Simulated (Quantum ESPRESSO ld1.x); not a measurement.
Results of a calculation; reference values are marked as such.
No II, configuration [Rn] 5f13 7p2 (not the ground configuration). Level of theory: Dirac Kohn-Sham, PBE, spin-unpolarised, spherical densities, point nucleus; open shells fill j = l - 1/2 first (ld1.x of Quantum ESPRESSO 7.5).

X-ray form factor f0, the Fourier transform of the density (f0(0) = 101):

sin(theta)/lambda (1/angstrom)  f0 (electrons)
0.05                                    99.596
0.1                                     96.185
0.15                                    91.962
0.2                                     87.414
0.25                                    82.688
0.3                                     77.959
0.4                                     69.189
0.5                                     61.846
0.6                                     55.856
0.8                                     46.770
1                                       40.149
1.25                                    33.885
1.5                                     28.866
2                                       21.152

The run behind this needed 1.6 s (wall time) on one thread (processor not recorded).
